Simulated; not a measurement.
Bh III, 105 electrons, occupied as [Hg] 5f14 6p(up 3, down 2) 6d4 7s2 (not the ground configuration). Method: scalar-relativistic Kohn-Sham, PBE, spin-polarised, spherical densities, point nucleus; open shells are filled with parallel spins first (spin-orbit coupling, left out, can overturn this in heavy ions); computed with a radial shooting solver on a logarithmic mesh with Libxc functionals.

Unscreened Slater integrals over Kohn-Sham orbitals (eV). They are taken over the spin-up orbitals.

| integral | value |
|---|---|
| F0(7s,7s) | 9.9182 |
| F0(7s,6d) | 11.013 |
| G2(7s,6d) | 4.0031 |
| F0(7s,5f) | 12.558 |
| G3(7s,5f) | 0.64702 |
| F0(7s,6p) | 11.907 |
| G1(7s,6p) | 1.4690 |
| F0(6d,6d) | 13.082 |
| F2(6d,6d) | 7.0246 |
| F4(6d,6d) | 4.7146 |
| F0(6d,5f) | 16.263 |
| F2(6d,5f) | 4.9316 |
| F4(6d,5f) | 2.4865 |
| G1(6d,5f) | 1.9324 |
| G3(6d,5f) | 1.6528 |
| G5(6d,5f) | 1.3081 |
| F0(6d,6p) | 15.021 |
| F2(6d,6p) | 7.3565 |
| G1(6d,6p) | 8.1868 |
| G3(6d,6p) | 5.1637 |
| F0(5f,5f) | 29.714 |
| F2(5f,5f) | 15.020 |
| F4(5f,5f) | 9.9437 |
| F6(5f,5f) | 7.3589 |
| F0(5f,6p) | 21.690 |
| F2(5f,6p) | 8.9616 |
| G2(5f,6p) | 4.7829 |
| G4(5f,6p) | 3.7125 |
| F0(6p,6p) | 18.634 |
| F2(6p,6p) | 10.238 |

Derived for the open shells (J is the average intra-shell exchange parameter used in DFT+U). 6p: J = F2/5 = 2.048 eV. 6d: Racah B = F2/49 - 5 F4/441 = 0.08991 eV, C = 35 F4/441 = 0.3742 eV, C/B = 4.16, F4/F2 = 0.671, J = (F2 + F4)/14 = 0.8385 eV.

Cost: the calculation behind this took 0.22 s of wall time on one thread (processor not recorded).
